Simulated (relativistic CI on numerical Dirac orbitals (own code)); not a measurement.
# Radial parameters of Cn XLII

Computed by Dirac-Coulomb-Breit CI, separate exchange-only KLI orbitals for each configuration, QED by a radiative potential, unscaled Slater integrals (own radial code, finite nucleus).

Slater integrals F^k, G^k are unscaled and averaged over j, outside the closed core [Kr] 4d10 4f14; ζ comes from projecting the Hamiltonian with its Breit term on Σ l·s of the shell.

- 5s2 5p6 5d3: F^2(5d,5d) = 199190, F^4(5d,5d) = 138220, ζ(5d) = 131200 cm⁻¹; <r>(5d) = 0.5173, <r^2>(5d) = 0.3014 (bohr units).
- 5s2 5p6 5d2 5f: F^2(5d,5d) = 199160, F^4(5d,5d) = 138190, ζ(5d) = 131400, F^2(5d,5f) = 192490, F^4(5d,5f) = 132240, G^1(5d,5f) = 235810, G^3(5d,5f) = 153110, G^5(5d,5f) = 112780, ζ(5f) = 24869 cm⁻¹; <r>(5d) = 0.5174, <r^2>(5d) = 0.3015, <r>(5f) = 0.5375, <r^2>(5f) = 0.3278 (bohr units).
- 5s2 5p5 5d4: ζ(5p) = 1.3578e+06, F^2(5d,5d) = 199260, F^4(5d,5d) = 138270, F^2(5p,5d) = 204530, G^1(5p,5d) = 249470, G^3(5p,5d) = 160020, ζ(5d) = 131650 cm⁻¹; <r>(5p) = 0.4774, <r^2>(5p) = 0.2562, <r>(5d) = 0.5171, <r^2>(5d) = 0.3011 (bohr units).

Question: Give the Racah parameters of the d shell in 5s2 5p6 5d3.

Answer: B = F²/49 − 5F⁴/441 = 2498 cm⁻¹ and C = 35F⁴/441 = 10970 cm⁻¹.

Averages of the first 10 configurations, taken without configuration mixing, which lowers the lowest level and can move excited configurations by several eV; other configurations of the list can lie among them:

```csv
Configuration,Parity,States,Average energy above the lowest level (eV)
5s2 5p6 5d3,even,120,75.5
5s2 5p6 5d2 5f,odd,630,311.8
5s2 5p5 5d4,odd,1260,357.2
5s2 5p6 5d2 5g,even,810,527.2
5s2 5p6 5d2 6s,even,90,379.7
5s 5p6 5d4,even,420,646.7
5s2 5p6 5d 5f 6s,odd,280,617.2
5s2 5p6 5d2 6p,odd,270,510.2
5s 5p6 5d3 5f,odd,3360,881.7
5s2 5p6 5d 5f 5g,odd,2520,763.9
```

Time and hardware: the run behind this took 3.5 s on one thread of Arm Neoverse V1. The host was shared with other jobs, which can slow a run.
